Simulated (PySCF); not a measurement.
Two-dimensional NMR puzzle

Compound of formula C8H12. Correlations simulated from computed shifts and the bond graph:

HSQC (one-bond C–H):
```
  δH     δC
5.80  134.9
5.77  135.0
5.56  129.0
2.67   29.6
2.51   29.5
1.89   35.6
0.99   14.8
```

COSY cross peaks (H two or three bonds apart, from the bond graph; peaks can be absent where the dihedral angle is near 90°):
```
  δH    δH
5.80  5.77
5.80  2.51
5.77  2.67
5.56  2.67
1.89  0.99
```

HMBC (two and three bonds, from the bond graph):
```
  δH                                δC
5.80          147.3, 135.0, 29.6, 29.5
5.77          134.9, 129.0, 29.6, 29.5
5.56    147.3, 135.0, 35.6, 29.6, 29.5
2.67        147.3, 135.0, 134.9, 129.0
2.51  147.3, 135.0, 134.9, 129.0, 35.6
1.89          147.3, 129.0, 29.5, 14.8
0.99                       147.3, 35.6
```

Carbons without hydrogens: δ 147.3.

How the numbers were obtained: shielding tensors at CAM-B3LYP/pcSseg-1 (GIAO), geometry from PBE0-D3(BJ)/def2-SVP, in PySCF 2.14 (equivalent nuclei averaged, relativity neglected, in vacuum, one conformer).

References, each an isolated molecule treated in the same way: TMS for ¹H (σref 31.33), ¹³C (σref 182.45).

Exchangeable hydrogens are left out of these lists.

Question: Work out the connectivity.

Answer: SMILES CCC1=CCC=CC1.

Numbering as in the mapped SMILES `[CH3:1][CH2:2][C:3]1=[CH:4][CH2:5][CH:6]=[CH:7][CH2:8]1` (H(Xn): hydrogen on atom n).

δC 147.3 is C3, a fully substituted alkene carbon. δC 135.0 is C6, an alkene CH (δH 5.77). δC 134.9 is C7, an alkene CH (δH 5.80). δC 129.0 is C4, an alkene CH (δH 5.56). δC 35.6 is C2, an allylic sp3 CH2 (δH 1.89). δC 29.6 is C5, an allylic sp3 CH2 (δH 2.67). δC 29.5 is C8, an allylic sp3 CH2 (δH 2.51). δC 14.8 is C1, a methyl carbon (δH 0.99). HMBC from δH 5.80 reaches the proton-free carbon C3. HMBC from δH 5.56 reaches the proton-free carbon C3. HMBC from δH 2.67 reaches the proton-free carbon C3. HMBC from δH 2.51 reaches the proton-free carbon C3. COSY links 5.80–5.77, 5.80–2.51, 5.77–2.67, 5.56–2.67, 1.89–0.99.

The data come from this structure; uniqueness wasn't tested.

Shifts are as computed, not scaled to solution data. Of 1211 compounds with measured shifts, 218 miss one by over three times the rms of a fit or turn the order of signals round; such compounds aren't used in these exercises.

The CAM-B3LYP/pcSseg-1 NMR shielding run behind this (20 atoms in its input) took 60 s (wall time) on one thread (processor not recorded).
